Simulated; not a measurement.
Te3+, 49 electrons, occupied as [Kr] 4d10 5s1.75 5p1 5d0.25 (fractional occupations, a model configuration). Calculated with a radial shooting solver on a logarithmic mesh with Libxc functionals: Dirac Kohn-Sham, LDA (Slater exchange, Perdew-Wang correlation), spin-unpolarised, spherical densities, point nucleus; open shells fill j = l - 1/2 first.

Unscreened Slater integrals over Kohn-Sham orbitals (cm^-1). Large and small components are both included. Empty in this configuration: 5p3/2.

| integral | value |
|---|---|
| F0(5d3/2,5d3/2) | 64937 |
| F2(5d3/2,5d3/2) | 35019 |
| F0(5d3/2,5p1/2) | 74025 |
| G1(5d3/2,5p1/2) | 39774 |
| F0(5d3/2,5s1/2) | 76338 |
| G2(5d3/2,5s1/2) | 24958 |
| F0(5d3/2,4d5/2) | 83426 |
| F2(5d3/2,4d5/2) | 17233 |
| G2(5d3/2,4d5/2) | 5059.1 |
| G4(5d3/2,4d5/2) | 4099.8 |
| F0(5d3/2,5p3/2) | 73366 |
| F2(5d3/2,5p3/2) | 36294 |
| G1(5d3/2,5p3/2) | 41614 |
| G3(5d3/2,5p3/2) | 26110 |
| F0(5p1/2,5p1/2) | 91243 |
| F0(5p1/2,5s1/2) | 96580 |
| G1(5p1/2,5s1/2) | 65715 |
| F0(5p1/2,4d5/2) | 112800 |
| G3(5p1/2,4d5/2) | 10709 |
| F0(5p1/2,5p3/2) | 89763 |
| G2(5p1/2,5p3/2) | 48676 |
| F0(5s1/2,5s1/2) | 103320 |
| F0(5s1/2,4d5/2) | 125350 |
| G2(5s1/2,4d5/2) | 16868 |
| F0(5s1/2,5p3/2) | 94736 |
| G1(5s1/2,5p3/2) | 62794 |
| F0(4d5/2,4d5/2) | 204420 |
| F2(4d5/2,4d5/2) | 103130 |
| F4(4d5/2,4d5/2) | 68256 |
| F0(4d5/2,5p3/2) | 109670 |
| F2(4d5/2,5p3/2) | 31791 |
| G1(4d5/2,5p3/2) | 10394 |
| G3(4d5/2,5p3/2) | 9646.8 |
| F0(5p3/2,5p3/2) | 88379 |
| F2(5p3/2,5p3/2) | 48126 |

The calculation behind this took 0.17 s (wall time) on one thread (processor not recorded).
